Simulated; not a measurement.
Task: All-electron atom: Cm V in [Rn] 5f6. Method: scalar-relativistic Kohn-Sham, LDA (Slater exchange, VWN5 correlation), spin-polarised, spherical densities, finite nucleus; open shells are filled with parallel spins first (spin-orbit coupling, left out, can overturn this in heavy ions); Fermi nuclear charge, rms radius 5.8153 fm; computed with a radial shooting solver on a logarithmic mesh with Libxc functionals. Some entries of the table are withheld. Estimate them.

orbital  occ.  eigenvalue (Ry)  r(max) (bohr)
1s down     1        -9455.585       0.007518
1s up       1        -9455.585       0.007518
2s up       1        -1800.307        0.04522
2s down     1        -1800.304        0.04522
2p up       3        -1474.583        0.03910
2p down     3        -1474.580        0.03910
3s up       1        -463.2814         0.1283
3s down     1        -463.2261         0.1283
3p up       3        -373.7493         0.1321
3p down     3        -373.6918         0.1321
3d up       5        -300.7581         0.1082
3d down     5        -300.7114         0.1082
4s up       1        -123.3557         0.2850
4s down     1        -123.3148         0.2850
4p up       3        -94.13849         0.3067
4p down     3        -94.10042         0.3067
4d up       5        -66.40866         0.3093
4d down     5        -66.36675         0.3093
4f up       7        -37.65237         0.2660
4f down     7        -37.59384         0.2660
5s up       1        -30.55616         0.5852
5s down     1        -30.37438         0.5844
5p up       3        -21.29784         0.6524
5p down     3        -21.07185         0.6511
5d up       5        -12.00542         0.7315
5d down     5        -11.74329         0.7294
6s up       1         -7.08687          1.221
6s down     1         -6.85103          1.225
6p up       3         -4.74384            (1)
6p down     3         -4.56806            (2)
5f up       6         -3.51569         0.9085
5f down     0         -3.25792         0.9076
6d up       0         -2.57582          1.917
6d down     0         -2.48407          1.956
7s up       0         -2.40912          2.657
7s down     0         -2.35917          2.694

Result: 
(1) 6p up r(max) (bohr): 1.449
(2) 6p down r(max) (bohr): 1.462

Time and hardware: the run behind this took 0.32 s of wall time on one thread (processor not recorded).
